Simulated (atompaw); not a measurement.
# Plane-wave convergence, PAW (atompaw) potential for sulfur (S)

sulfur (S), PAW, made with atompaw 4.2.0.5 (PBE, scalar-relativistic). Core [Ne], reference 3s2 3p2 (charge +2). Waves: 3s (bound): rc 1.40 bohr; 3s channel at 0.6 Ry: rc 1.40 bohr; 3p (bound): rc 1.35 bohr; 3p channel at -0.05 Ry: rc 1.35 bohr; 3d channel at 0.45 Ry: rc 1.40 bohr; 3d channel at 1.4 Ry: rc 1.30 bohr. Local part: troulliermartins scheme with l = 3 at 0.5 Ry, radius 1.00 bohr. Core correction: smooth core density matched at 1.00 bohr. Augmentation charge: sinc compensation charge, radius 1.05 bohr; PAW radius 1.40 bohr; waves and projectors: custom rrkj gramschmidtortho.

The pseudo-atom Hamiltonian at the reference potential is diagonalised in spherical Bessel functions j_l(qr) that vanish at 20 bohr, with q² up to the cutoff. All-electron valence levels (Ry): 3s -2.8955, 3p -2.0564.

Task: How do the lowest levels (Ry) of each channel move with the cutoff, and are there ghosts?

Result:

```tsv
cutoff (Ry)	s #1	s #2	p #1	d #1	f #1	Σ f·Δε (mRy)
8	-2.8612	-0.8500	-2.0176	-0.8267	-0.2862	146.8
10	-2.8706	-0.8520	-2.0435	-0.8591	-0.2865	76.2
12	-2.8806	-0.8548	-2.0531	-0.8862	-0.2866	37.0
15	-2.8882	-0.8574	-2.0561	-0.9081	-0.2867	15.7
18	-2.8938	-0.8597	-2.0562	-0.9320	-0.2868	4.2
21	-2.8949	-0.8604	-2.0562	-0.9427	-0.2868	1.9
30	-2.8952	-0.8608	-2.0563	-0.9565	-0.2868	1.3
35	-2.8953	-0.8608	-2.0563	-0.9593	-0.2868	1.0
40	-2.8955	-0.8608	-2.0563	-0.9603	-0.2868	0.6
45	-2.8955	-0.8608	-2.0564	-0.9605	-0.2868	0.4
50	-2.8956	-0.8608	-2.0564	-0.9606	-0.2868	0.3
400	-2.8956	-0.8608	-2.0565	-0.9608	-0.2868	0.0
```

Result: no extra level below or beside the all-electron valence levels (s, p, d, f tested); 10 mRy is reached at 18 Ry and 1 mRy at 40 Ry.

The atompaw run behind this took 0.79 s of wall time on one thread (processor not recorded).
